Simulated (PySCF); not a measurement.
Geometry:
```csv
atom,x (Å),y (Å),z (Å)
W1,0.139,0.156,-1.119
N2,0.138,0.136,1.236
C3,0.595,-1.123,1.829
C4,-1.116,0.589,1.843
H5,0.846,0.841,1.440
H6,1.572,-1.397,1.411
H7,-0.119,-1.920,1.581
H8,0.676,-1.053,2.928
H9,-1.033,0.669,2.942
H10,-1.397,1.567,1.430
H11,-1.914,-0.126,1.604
C12,0.180,0.231,-3.111
O13,0.202,0.280,-4.262
C14,2.197,0.173,-1.118
O15,3.344,0.173,-1.163
C16,-1.916,0.107,-1.231
O17,-3.057,0.074,-1.344
C18,0.090,2.213,-1.089
O19,0.054,3.360,-1.118
C20,0.162,-1.897,-1.251
O21,0.170,-3.038,-1.369
```

Gas phase, one conformer, equivalent nuclei averaged, scalar relativity only through the core potential. PBE0-D3(BJ)/def2-SVP geometry; NMR shieldings at KT2/pcSseg-1 (def2-TZVP on W)/GIAO; PySCF.

Chemical shifts δ = σref − σ; TMS for 13C (σref 183.22) and 1H (σref 31.18); 15N (σref 264.30) vs NH3; 17O (σref 330.66) vs H2O, all at this level.

| atoms | nucleus | count | δ (ppm) |
| --- | --- | --- | --- |
| H5 | 1H | 1 | 2.29 |
| H6/H7/H8/H9/H10/H11 | 1H | 6 | 2.64 |
| O13 | 17O | 1 | 402.3 |
| N2 | 15N | 1 | 32.8 |
| C14/C16/C18/C20 | 13C | 4 | ? |
| C12 | 13C | 1 | 198.8 |
| C3/C4 | 13C | 2 | ? |
| O15/O17/O19/O21 | 17O | 4 | 384.1 |

Question: Complete the table.

Answer: 
- C14/C16/C18/C20: 189.2 ppm, carbon bonded to O, W
- C3/C4: 51.8 ppm, carbon bonded to N, 3 H

W is described by an effective core potential, so it has no shielding of its own here; spin–orbit effects on the atoms bonded to it, which can be large, are absent, and the values of these neighbours are rough. The OH or NH signal is concentration- and solvent-dependent in practice; the value given is the gas-phase one. Shifts are as computed, not scaled to solution data. Of 1211 compounds with measured shifts, 218 miss one by over three times the rms of a fit or turn the order of signals round; such compounds aren't used in these exercises. Unscaled 17O shifts of doubly bonded oxygen tend to come out too high, by tens of ppm or more. Experimental scales use liquid or dissolved standards, which lie at an offset from isolated NH3 (liquid NH3: subtract about 20 ppm) and H2O (liquid H2O: subtract about 36 ppm).

The KT2/pcSseg-1 W:def2-TZVP NMR shielding run behind this (21 atoms in its input) took 67 s of wall time on 2 threads of AMD EPYC 7R43, with a peak memory of 2 GiB. The host was shared with other jobs.
